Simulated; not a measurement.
Ge IV, 29 electrons, occupied as [Ar] 3d10 5s1 (not the ground configuration).

Calculated with a radial shooting solver on a logarithmic mesh with Libxc functionals: Dirac Kohn-Sham, PBE, spin-unpolarised, spherical densities, finite nucleus; Fermi nuclear charge, rms radius 4.0742 fm.

Energy parts (eV):
| part | energy |
|---|---|
| total | -57032.072 |
| kinetic | 58241.361 |
| electron-nucleus | -136473.957 |
| Hartree | 23338.503 |
| exchange-correlation | -2137.978 |

Orbitals (lengths in bohr, moments of r in powers of bohr; r(90%) holds 90 % of the orbital's charge):
orbital  occ.  eigenvalue (eV)  r(90%)     <r^2>
1s1/2       2        -10999.64  0.0840  0.002973
2s1/2       2        -1412.188   0.325   0.05197
2p1/2       2        -1260.718   0.297   0.04033
2p3/2       4        -1228.833   0.302   0.04182
3s1/2       2        -209.3684   0.933    0.4487
3p1/2       2        -159.3770   0.982    0.4799
3p3/2       4        -155.0954   0.998    0.4956
3d3/2       4         -70.2119    1.20    0.6462
3d5/2       6         -69.6149    1.21    0.6545
4s1/2       0         -44.7755    2.63     3.645
4p1/2       0         -34.0822    3.07     4.852
4p3/2       0         -33.6503    3.10     4.974
4d3/2       0         -19.7109    4.44     10.25
4d5/2       0         -19.6699    4.45     10.30
5s1/2       1         -19.2128    5.42     16.67
4f5/2       0         -11.3914    6.32     21.29
4f7/2       0         -11.3911    6.32     21.29

The highest occupied level is 5s1/2 at -19.213 eV. The configuration is held as typed, so some empty levels lie below it. The density falls to 0.001 e/bohr^3 at r = 4.63 bohr. Summed over all electrons, <r^2> = 27.37 bohr^2, which gives a Langevin (diamagnetic) susceptibility term of -21.7 x 10^-6 cm^3/mol.

The run behind this took 0.1 s of wall time on one thread (processor not recorded).
